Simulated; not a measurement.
Question: Charge is removed step by step from the 5f5/2 level of Pu2+, starting from [Rn] 5f(5/2: 6, 7/2: 0). Method: Dirac Kohn-Sham, PBE, spin-unpolarised, spherical densities, point nucleus; computed with a radial shooting solver on a logarithmic mesh with Libxc functionals. At the starting occupation the eigenvalue is -15.280 eV. Estimate the energy to remove one whole electron from this level, the eigenvalue at the end, and how far E(n) bends from a straight line.

Answer: Delta-SCF 21.710 eV; final eigenvalue -28.455 eV; the deviation from the straight line is -1.649 eV at 0.5 electron removed, the largest on the grid computed. Slater's transition state (half an electron removed) gives 21.631 eV. Integrating minus the eigenvalue over the occupation (Janak's theorem) gives 21.710 eV. The mean slope of the eigenvalue, de/dn, is 13.2 eV per electron. Ionisation energy of Pu2+ in the NIST Atomic Spectra Database: 21.1 eV (semi-empirical).

Beside tabulated values, note that spin-unpolarised runs miss the spin-polarisation part of the exchange energy of open shells.

Cost: 11 timed runs behind this needed 0.23 s of wall time each, on one thread (processor not recorded).
